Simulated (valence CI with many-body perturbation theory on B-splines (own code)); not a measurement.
# No XC: input, log and results

Calculated by valence CI with perturbative core correlation (CI+MBPT): three valence electrons over a frozen Dirac-Fock core [Ne], a basis of 5 s, 5 p, 4 d, 2 f functions for each j, with the one-electron correlation potential Σ1 (screened to all orders), the two-electron term Σ2, the three-electron term Σ3, Breit, model QED; selected single and double excitations, second order for the rest, scaled by the run's own slope (own B-spline code, finite nucleus).

Command, and the settings that its task file holds:

```sh
python run_cv.py task.json out
```

```
atom No  Z=102  mass_number=259  rms_radius_fm=5.8989
core [Ne]
valence 3s2 3p1
avg = 1
basis = S
breit = 1
cap = 20000
capref = 1200
cscale = 1
de = 0.0
dress = 0
eps = 2e-08
extrap = 1
h = 0.27
hh = 1
l2 = 3
lcore = 6
maxit = 60
n2 = 5
natural = 1
nlev = 30
nno = [2, 2, 2, 1, 0]
nroot = 26
nsp = [3, 3, 2, 1, 0]
pt2 = 1
qed = 1
rpa = 1
s1 = 1
s2 = 1
s3 = 1
screen = 1
tol = 2e-05
whole = 1
```

It took 8 s on 1 thread of Arm Neoverse V2, on a shared host.

Log. The first blocks belong to the next ion, which gives the ionisation energy. Fields: 2J, parity (1 odd), roots, reference size, generating configurations, candidates as configurations/state functions, variational space P, stored matrix elements, Davidson steps; e2 is the range of second-order energies in hartree. The first line gives the box (bohr), its intervals, the orbitals and the steps of their self-consistent field. Window is the range of levels sought, series limit the energy at which the first omitted orbital would enter, core excitation an estimate of the first excitation out of the core, left out the lowest levels not solved, and shifts from estimates the range by which levels moved from their first estimate, all in cm⁻¹.

```
rmax 0.9 intervals 52 orbitals 27 references ['3s2 3p', '3s2 3d', '3s 3p2', '3s 3p 3d', '3p3'] scf 2 t 0.5
2J=0 par=0 roots 2 ref 15 generators 2 cand 56/56 P 71/71 nnz 0 it 0
   second order: generators 4 cand 0/0 e2 -0.00000 -0.00000
reference levels 495, estimated 89, window 34305883 1/cm; series limit 84683326, core excitation 126743894
2J=1 par=1 roots 6 ref 41 generators 6 cand 19/27 P 648/953 nnz 0 it 0
2J=1 par=1 roots 6 ref 41 generators 9 cand 12/17 P 657/964 nnz 0 it 0
   second order: generators 11 cand 80/114 e2 -0.00000 -0.00000
2J=1 par=0 roots 4 ref 54 generators 6 cand 31/34 P 650/951 nnz 0 it 0
2J=1 par=0 roots 4 ref 54 generators 8 cand 21/24 P 661/963 nnz 0 it 0
   second order: generators 9 cand 10/12 e2 -0.00000 -0.00000
2J=3 par=1 roots 9 ref 64 generators 8 cand 27/49 P 752/1536 nnz 0 it 3
2J=3 par=1 roots 9 ref 64 generators 12 cand 16/26 P 759/1546 nnz 0 it 3
   second order: generators 14 cand 9/16 e2 -0.00000 -0.00000
2J=3 par=0 roots 6 ref 80 generators 6 cand 16/26 P 745/1515 nnz 0 it 2
2J=3 par=0 roots 6 ref 80 generators 11 cand 23/38 P 752/1526 nnz 0 it 3
   second order: generators 12 cand 16/27 e2 -0.00000 -0.00000
2J=5 par=0 roots 6 ref 75 generators 8 cand 30/55 P 735/1584 nnz 0 it 3
2J=5 par=0 roots 6 ref 75 generators 9 cand 18/34 P 743/1596 nnz 0 it 4
   second order: generators 12 cand 10/22 e2 -0.00000 -0.00000
2J=5 par=1 roots 7 ref 56 generators 5 cand 31/57 P 722/1578 nnz 0 it 3
2J=5 par=1 roots 7 ref 56 generators 8 cand 15/25 P 727/1585 nnz 0 it 3
   second order: generators 12 cand 143/360 e2 -0.00000 -0.00000
2J=7 par=1 roots 3 ref 36 generators 3 cand 52/102 P 582/1201 nnz 0 it 0
2J=7 par=1 roots 3 ref 36 generators 5 cand 34/65 P 601/1240 nnz 0 it 0
   second order: generators 6 cand 15/26 e2 -0.00000 -0.00000
2J=7 par=0 roots 1 ref 45 generators 3 cand 74/131 P 551/1146 nnz 0 it 0
2J=7 par=0 roots 1 ref 45 generators 3 cand 63/108 P 565/1171 nnz 0 it 0
   second order: generators 5 cand 169/390 e2 -0.00000 -0.00000
2J=9 par=1 roots 1 ref 14 generators 1 cand 45/95 P 385/682 nnz 0 it 0
2J=9 par=1 roots 1 ref 14 generators 1 cand 31/66 P 398/713 nnz 0 it 0
   second order: generators 2 cand 22/41 e2 -0.00000 -0.00000
left out: unestimated 50923447, estimated 36439081, shifts from estimates -0 to 0
operators 0.3
```

The Davidson iterations converged.

The last digits are not significant, and no measured levels were compared; by estimate large intervals hold to a few tenths of a per cent, small ones and those within an open d or f shell to about a per cent.

```yaml
Valence_energy: -1714.384 hartree
Ionisation_energy: "15177 eV (NIST: 15200 ± 300 eV (theoretical))"
Reference_configurations_for_the_orbitals: 3s2 3p, 3s2 3d, 3s 3p2, 3s 3p 3d, 3p3
Radial_orbitals: 27
Box_radius: 0.9365 bohr
Largest_variational_space: 1596
Lowest_levels: (3s^2 3p1/2) J=1/2 0.00, (3s 3p1/2^2) J=1/2 21.36, (3s^2 3p3/2) J=3/2 132.54, (3s 3p1/2 3p3/2) J=3/2 [a] 150.20, (3s 3p1/2 3p3/2) J=5/2 152.32, (3s 3p1/2 3p3/2) J=3/2 [b] 153.91, (3s 3p1/2 3p3/2) J=1/2 155.70, (3s^2 3d3/2) J=3/2 159.31, (3s 3p1/2 3d3/2) J=3/2 [a] 173.27, (3s 3p1/2 3d3/2) J=5/2 175.56, (3p1/2^2 3p3/2) J=3/2 175.73, (3s 3p1/2 3d3/2) J=1/2 178.84, (3s 3p1/2 3d3/2) J=3/2 [b] 180.47, (3s^2 3d5/2) J=5/2 183.85 Ry
```

Levels are named by their leading jj configuration (3d3/2^4 stands for four electrons in 3d with j = 3/2), which in mixed levels can hold well under half, so a name can repeat and another be missing. Letters in brackets count levels of one name in rising energy.
